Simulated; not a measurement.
Trial structure: HfH3(OH), start shape: square planar, trans H/H, H/O.

```xyz
6

Hf     0.0000     0.5269    -0.1465
H      2.0537     0.5269    -0.1465
H      0.0000     2.5806    -0.1465
H     -2.0537     0.5269    -0.1465
O      0.0000    -1.8757    -0.1465
H      0.0000    -2.2857     0.7326
```
Charge 0, spin multiplicity 1.

Calculation: PBE/def2-TZVP with def2 ECPs, restricted.

After 24 energy evaluations the energy has fallen by 101.6 kcal/mol and the intended bonds are there, in a shape that is tetrahedral. The end point (C3v): minimum.

Final distances Hf1–H2 1.868 Å, Hf1–H3 1.867 Å, Hf1–H4 1.868 Å, Hf1–O5 1.892 Å; angles at Hf1 108, 108, 108, 111, 111, 111°.

Spin–orbit coupling is left out, which matters for heavy atoms. Bonds are judged by distance (1.2 times the sum of covalent radii, 1.32 for bridging hydrogen, 1.5 where pieces are held stiffly; atoms across a flat four-ring of two O, N, S or halogen bridges, and doubly bridged s-block atoms, are not joined).
